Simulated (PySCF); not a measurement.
Two species compared at the same levels of theory.

First species: CHF2CH2SH, C₂H₄F₂S.
SMILES: `FC(F)CS`

Second species: C7H11F.
Geometry (GFN2-xTB, Å), atoms numbered from 1 in this order:
```xyz
19
C7H11F angstrom
C      2.327    2.210    0.020
C      1.636    1.157   -0.278
C      0.936    0.104   -0.561
C     -0.030   -0.551    0.393
C     -1.437   -0.616   -0.215
C     -2.013    0.773   -0.463
C      0.473   -1.954    0.745
F      0.519   -2.757   -0.369
H      1.965    3.205   -0.184
H      3.303    2.139    0.473
H      1.033   -0.379   -1.525
H     -0.062    0.021    1.327
H     -2.092   -1.165    0.466
H     -1.392   -1.170   -1.155
H     -1.391    1.326   -1.162
H     -3.016    0.698   -0.875
H     -2.063    1.335    0.468
H      1.491   -1.919    1.148
H     -0.196   -2.448    1.458
```

Levels: PBE0/pcSseg-1 for dipole moment, HOMO energy, LUMO energy and HOMO–LUMO gap; GFN2-xTB for rotational constant A and rotational constant C. Geometries: GFN2-xTB. All species are isolated and taken at one optimised geometry, non-relativistic unless stated. Electronic properties by PySCF.

Dipoles, sizes and rotational constants follow the conformer. The torsions of the flexible species, by atom-mapped SMILES:
- `[F:1][CH:2]([F:3])[CH2:4][SH:5]`: F1–C2–C4–S5 61°, H–S5–C4–C2 -53°
- `[CH2:1]=[C:2]=[CH:3][C@@H:4]([CH2:5][CH3:6])[CH2:7][F:8]`: C2–C3–C4–C5 123°, C3–C4–C5–C6 -63°, C3–C4–C7–F8 -63°

```json
{"property": "dipole moment", "column X": "2.47 D", "column Y": "1.69 D"}
{"property": "HOMO energy", "column X": "-7.14 eV", "column Y": "-7.40 eV"}
{"property": "LUMO energy", "column X": "0.68 eV", "column Y": "0.41 eV"}
{"property": "HOMO–LUMO gap", "column X": "7.82 eV", "column Y": "7.81 eV"}
{"property": "rotational constant A", "column X": "6.614 GHz", "column Y": "2.296 GHz"}
{"property": "rotational constant C", "column X": "2.339 GHz", "column Y": "0.966 GHz"}
```

Which column belongs to which species?

Column X is the first species and column Y the second. The first has 9 atoms and 50 electrons, the second 19 and 62.

How does each property change from the first species to the second?

dipole moment -0.78 D; HOMO energy -0.26 eV; LUMO energy -0.27 eV; HOMO–LUMO gap -0.01 eV; rotational constant A -4.318 GHz; rotational constant C -1.373 GHz.

On the first: In atomic units the dipole is 0.97 e·bohr (1 au = 2.5417 D).

On the second: A dipole of 1.69 D is allowed in C1, and pure rotational transitions are dipole-allowed. In atomic units the dipole is 0.66 e·bohr (1 au = 2.5417 D).

Of two timed runs behind this (PBE0/pcSseg-1 NMR shielding; inputs of 9 to 19 atoms), the shorter took 7.9 s of wall time and the longer 54 s, on one thread of Arm Neoverse N1 (where recorded). Some hosts were shared with other jobs.
